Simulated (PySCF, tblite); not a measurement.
Isomers of C10H11P, one GFN2-xTB conformer each. Single-point energies are computed at PBE0/pcSseg-1 (PySCF, gas phase, no added dispersion term), electronic only.

Question: Rank them by PBE0/pcSseg-1 energy, lowest first (kJ/mol).
A. `[CH2:1]=[CH:2][c:3]1[cH:4][cH:5][p:6][c:7]([CH:8]=[CH2:9])[c:10]1[CH3:11]` with C1–C2–C3–C4 -41°, P6–C7–C8–C9 34°
B. `[CH3:1][CH2:2][p:3]1[cH:4][cH:5][c:6]2[cH:7][cH:8][cH:9][cH:10][c:11]12` with C1–C2–P3–C4 -78°

Answer: B (0.0), A (148.4).

GFN2-xTB itself gives, in the same order: 0.0, 153.4. Both levels put the same isomer lowest.

Which frontier levels, dipoles and rotational constants go with these structures?

```json
{"SMILES": "CCp1ccc2ccccc21", "HOMO (eV, PBE0/pcSseg-1)": "-6.47", "LUMO (eV)": "-1.20", "dipole (D)": "1.28", "A, B, C (MHz)": "2039, 708.6, 585.4"}
{"SMILES": "C=Cc1ccpc(C=C)c1C", "HOMO (eV, PBE0/pcSseg-1)": "-6.49", "LUMO (eV)": "-1.73", "dipole (D)": "1.98", "A, B, C (MHz)": "1679, 744.4, 527.9"}
```

What happens when harmonic zero-point energies from GFN2-xTB frequencies are added?

```tsv
SMILES	ZPE (kJ/mol)	electronic (kJ/mol)	with ZPE (kJ/mol)
CCp1ccc2ccccc21	460.5	0.0	0.0
C=Cc1ccpc(C=C)c1C	454.6	148.4	142.5
```

The zero-point energies span 5.9 kJ/mol. The order is unchanged.

Wall times with 22 atoms in the input: PBE0/pcSseg-1 NMR shielding in PySCF (2 runs), 63 to 67 s each. They ran on one thread of Arm Neoverse V2. Each time covers all that its run computed. The hosts were shared with other jobs, which can slow a run.
